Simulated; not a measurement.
Results of a calculation; reference values are marked as such.
Isoelectronic series with 20 electrons, all held in the configuration [Ar] 4s2, which need not be the ground one along the series. Level of theory: scalar-relativistic Kohn-Sham, r2SCAN, spin-polarised, spherical densities, finite nucleus; meta-GGA in the generalised Kohn-Sham scheme; Fermi nuclear charge, rms radius of each element as measured or else 0.836 A^(1/3) + 0.57 fm (a radial shooting solver on a logarithmic mesh with Libxc functionals). Total energies (hartree) and mean radii <r> (bohr):

ion	E (hartree)	4s	3p	3s
Ca	-680.51084	4.079	1.270	1.157
V3+	-946.34516	2.358	0.9539	0.9112
Fe6+	-1258.90913	1.749	0.7677	0.7518
Cu9+	-1618.49006	1.406	0.6437	0.6400
Ge12+	-2025.52205	1.181	0.5546	0.5570
Br15+	-2480.53539	1.019	0.4873	0.4929
Sr18+	-2984.14337	0.8970	0.4346	0.4417
Nb21+	-3537.04084	0.8010	0.3921	0.3999
Ru24+	-4140.00677	0.7234	0.3571	0.3651
Ag27+	-4793.91529	0.6593	0.3277	0.3355
Sn30+	-5499.72705	0.6053	0.3027	0.3102
I33+	-6258.51164	0.5591	0.2811	0.2881
Ba36+	-7071.4491	0.5192	0.2623	0.2688
Pr39+	-7939.8459	0.4842	0.2457	0.2516
Sm42+	-8865.1034	0.4533	0.2310	0.2363
Tb45+	-9848.8855	0.4258	0.2179	0.2225
Er48+	-10892.8181	0.4012	0.2060	0.2100
Lu51+	-11998.9180	0.3789	0.1954	0.1987
W54+	-13169.3948	0.3586	0.1856	0.1883
Ir57+	-14406.5391	0.3401	0.1768	0.1787
Hg60+	-15712.9942	0.3231	0.1686	0.1698
Bi63+	-17091.7429	0.3075	0.1611	0.1616
Rn66+	-18545.8029	0.2929	0.1541	0.1540
Ac69+	-20079.6280	0.2794	0.1477	0.1468

Cost: 24 timed runs behind this took 0.15 to 0.2 s of wall time each (median 0.16 s), on one thread (processor not recorded).
